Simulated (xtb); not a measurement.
C₄H₉S (SMILES [CH2]CSCC), doublet, at a GFN2-xTB geometry; GFN2-xTB run with xtb.

Input for xtb:
```
$ xtb mol.xyz --gfn 2 --uhf 1 --acc 1000 --json

# file mol.xyz
14

C      1.33319984     1.45984906    -0.33941614
C      1.64741663     0.15149928     0.12979017
S      0.19807976    -1.07248433    -0.25159263
C     -1.14305633    -0.31657407     0.72122348
C     -1.95753151     0.67441816    -0.08770873
H      1.37883662     1.68278470    -1.38891631
H      0.87474046     2.18380644     0.30877166
H      1.78229751     0.06690449     1.20475029
H      2.44712639    -0.34366062    -0.41579421
H     -0.69109969     0.14930751     1.59684319
H     -1.76232378    -1.15340216     1.04526651
H     -1.32393176     1.48387218    -0.44497165
H     -2.75345471     1.09373881     0.52533087
H     -2.40163878     0.18124314    -0.94913074
```

Q: What does xtb print? Leave out banner, timings and long lists.

A: 
```
   ID    Z sym.   atoms
    1    6 C      1, 2, 4, 5
    2   16 S      3
    3    1 H      6-14

           -------------------------------------------------
          |                Calculation Setup                |
           -------------------------------------------------

           -------------------------------------------------
          |                 G F N 2 - x T B                 |
           -------------------------------------------------

          ...................................................
          :                      SETUP                      :
          :.................................................:
          :  # basis functions                  35          :
          :  # atomic orbitals                  34          :
          :  # shells                           20          :
          :  # electrons                        31          :
          :  max. iterations                   250          :
          :  Hamiltonian                  GFN2-xTB          :
          :  restarted?                      false          :
          :  GBSA solvation                  false          :
          :  PC potential                    false          :
          :  electronic temp.          300.0000000     K    :
          :  accuracy                 1000.0000000          :
          :  -> integral cutoff          0.2000000E+02      :
          :  -> integral neglect         0.1000000E-04      :
          :  -> SCF convergence          0.1000000E-02 Eh   :
          :  -> wf. convergence          0.1000000E+00 e    :
          :  Broyden damping             0.4000000          :
          :  net charge                          0          :
          :  unpaired electrons                  1          :
          ...................................................

 iter      E             dE          RMSdq      gap      omega  full diag
   1    -16.4710165 -0.164710E+02  0.430E+00    3.57       0.0  T
   2    -16.5151623 -0.441458E-01  0.226E+00    3.81       1.0  T
   3    -16.5171339 -0.197158E-02  0.114E+00    3.47       1.0  T
   4    -16.5185513 -0.141745E-02  0.354E-01    3.62       1.0  T
   5    -16.5185895 -0.382056E-04  0.234E-01    3.50       1.0  T
   6    -16.5187500 -0.160494E-03  0.464E-02    3.57       1.0  T

   *** convergence criteria satisfied after 6 iterations ***

         :::::::::::::::::::::::::::::::::::::::::::::::::::::
         ::                     SUMMARY                     ::
         :::::::::::::::::::::::::::::::::::::::::::::::::::::
         :: total energy             -16.309632144617 Eh    ::
         :: gradient norm              0.000195215401 Eh/a0 ::
         :: HOMO-LUMO gap              3.565500813239 eV    ::
         ::.................................................::
         :: SCC energy               -16.518733765861 Eh    ::
         :: -> isotropic ES            0.005001229626 Eh    ::
         :: -> anisotropic ES          0.002320380160 Eh    ::
         :: -> anisotropic XC          0.013848418676 Eh    ::
         :: -> dispersion             -0.008533491099 Eh    ::
         :: repulsion energy           0.209101621244 Eh    ::
         :: add. restraining           0.000000000000 Eh    ::
         :: total charge               0.000000000000 e     ::
         :::::::::::::::::::::::::::::::::::::::::::::::::::::

           -------------------------------------------------
          |                Property Printout                |
           -------------------------------------------------

    * Orbital Energies and Occupations

         #    Occupation            Energy/Eh            Energy/eV
      -------------------------------------------------------------
         1        2.0000           -0.7040768             -19.1589
       ...           ...                  ...                  ...
         4        2.0000           -0.5783077             -15.7366
[...]
        22                          0.0996459               2.7115
        23                          0.1251428               3.4053
        24                          0.1363381               3.7099
        25                          0.1539012               4.1879
        26                          0.1598563               4.3499
        27                          0.1757685               4.7829
       ...                                ...                  ...
        34                          0.3862988              10.5117
      -------------------------------------------------------------
                  HL-Gap            0.1310297 Eh            3.5655 eV
             Fermi-level           -0.3019308 Eh           -8.2160 eV

     #   Z          covCN         q      C6AA      α(0)
     1   6 C        2.862    -0.100    30.501     9.053
     2   6 C        3.779    -0.002    20.643     6.473
     3  16 S        1.978    -0.218   150.344    20.637
     4   6 C        3.794     0.002    20.552     6.456
     5   6 C        3.779    -0.103    22.492     6.757
     6   1 H        0.926     0.042     2.418     2.432
     7   1 H        0.926     0.037     2.490     2.468
     8   1 H        0.925     0.049     2.334     2.389
     9   1 H        0.925     0.065     2.146     2.291
    10   1 H        0.925     0.042     2.418     2.432
    11   1 H        0.925     0.050     2.316     2.380
    12   1 H        0.925     0.047     2.352     2.398
    13   1 H        0.925     0.039     2.463     2.454
    14   1 H        0.925     0.049     2.336     2.390

 Mol. C6AA /au·bohr⁶  :       2055.885028
 Mol. C8AA /au·bohr⁸  :      56353.088690
 Mol. α(0) /au        :         71.008143

Wiberg/Mayer (AO) data.
largest (>0.10) Wiberg bond orders for each atom

 ---------------------------------------------------------------------------
     #   Z sym  total        # sym  WBO       # sym  WBO       # sym  WBO
 ---------------------------------------------------------------------------
     1   6 C    3.473 --     2 C    1.241     6 H    0.983     7 H    0.982
                             3 S    0.229
     2   6 C    3.979 --     1 C    1.241     8 H    0.973     9 H    0.955
                             3 S    0.793
     3  16 S    2.090 --     4 C    0.995     2 C    0.793     1 C    0.229
     4   6 C    3.981 --     5 C    1.027     3 S    0.995    10 H    0.974
                            11 H    0.969
     5   6 C    3.995 --     4 C    1.027    14 H    0.986    13 H    0.980
                            12 H    0.979
     6   1 H    0.998 --     1 C    0.983
     7   1 H    0.999 --     1 C    0.982
     8   1 H    0.998 --     2 C    0.973
     9   1 H    0.996 --     2 C    0.955
    10   1 H    0.998 --     4 C    0.974
    11   1 H    0.998 --     4 C    0.969
    12   1 H    0.998 --     5 C    0.979
    13   1 H    0.998 --     5 C    0.980
    14   1 H    0.998 --     5 C    0.986
 ---------------------------------------------------------------------------

Topologies differ in total number of bonds
Writing topology from bond orders to xtbtopo.mol

molecular dipole:
                 x           y           z       tot (Debye)
 q only:       -0.093       0.417       0.296
   full:       -0.182       0.667       0.506       2.178
molecular quadrupole (traceless):
                xx          xy          yy          xz          yz          zz
 q only:        2.537      -0.132      -2.218      -0.281      -0.710      -0.319
  q+dip:        2.026      -0.141      -3.420      -0.525      -1.297       1.394
   full:        3.007       0.177      -3.458      -0.677      -0.988       0.451

           -------------------------------------------------
          | TOTAL ENERGY              -16.309632144617 Eh   |
          | GRADIENT NORM               0.000195215401 Eh/α |
          | HOMO-LUMO GAP               3.565500813239 eV   |
           -------------------------------------------------

normal termination of xtb
```
